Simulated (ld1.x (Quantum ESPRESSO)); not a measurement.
**Varying the TM potential for At (Z = 85)**

Base potential:

At (Z = 85), norm-conserving Troullier–Martins (Kleinman–Bylander form), made with ld1.x (Quantum ESPRESSO) 7.5 (LDA (PZ), scalar-relativistic). Core [Kr] 4d10 4f14 5s2, reference 5p6 5d10 6s1.75 6p5.25. Waves: 6s (bound): rc 1.85 bohr; 5p (bound): rc 1.40 bohr; 5d (bound): rc 1.50 bohr. Local part: the d channel. Core correction: none.

Occupied shells without a wave of their own: 6p. They enter only through the test configuration that unscreens the potential.

Cutoffs, loose and tight: the cutoffs (Ry, on a coarse ladder) from which the occupation-weighted sum of valence levels, in a spherical-Bessel basis at the reference potential, stays within 10 and 1 mRy of its value at 400 Ry. They do not see the model core or the augmentation charge, which bear on the density cutoff. Test errors are all-electron minus pseudo excitation energies from the reference, over the configurations 5p6 5d10 6s2 6p5; 5p6 5d10 6s2 6p4; 5p6 5d10 6s2 6p3; 5p6 5d9 6s2 6p6; 5p6 5d10 6s1 6p5; 5p6 5d10 6s1 6p6; 5p6 5d10 6s2 6p5.3 (two spin-polarised tests are not counted in the largest error). A dash means not determined; rows that change the core or the reference have their own tests.

A true bound ghost makes a file unfit for plane-wave use even where its test errors are small: the radial tests pick states by their node count and pass the ghost by.

On the changes marked as counting shells twice: ld1.x takes every shell without a wave as core, so the model core holds the marked electrons as well and exchange and correlation see them twice. This cancels in the reference configuration, but the file is broken for other ones, and its errors say nothing about a proper core correction.

```tsv
change	outcome	cutoff, loose	cutoff, tight	bound ghosts	largest test error (meV)
base	generated	80 Ry	140 Ry	s	-46
functional PBE	generated	80 Ry	140 Ry	s	-57
wave 5p (bound): rc 1.40 bohr becomes 5p (bound): rc 0.98 bohr	generated, misses its reference levels by 0.27 eV	200 Ry	300 Ry	s	+861
core [Xe] 4f14 5d10, valence charge 7; reference 6s2 6p4; waves now 6p (bound): rc 1.70 bohr; 6s (bound): rc 1.80 bohr; local potential the s channel	generated	40 Ry	100 Ry	d	+38
wave 6s (bound): rc 1.85 bohr becomes 6s (bound): rc 1.50 bohr	generated	80 Ry	140 Ry	s	-40
core correction a·sin(br)/r model core inside 1.22 bohr (6p counted twice)	generated	80 Ry	140 Ry	s	-339
```

(1) What comes out with this change to the base: reference 5p6 5d10 6s2 6p5?

Results:

(1) outcome: generated; cutoff, loose: 80 Ry; cutoff, tight: 140 Ry; bound ghosts: s; largest test error (meV): -221.

Run times: 7 timed runs behind this took 4.3 to 8.1 s of wall time each (median 5.8 s), on one thread (processor not recorded).
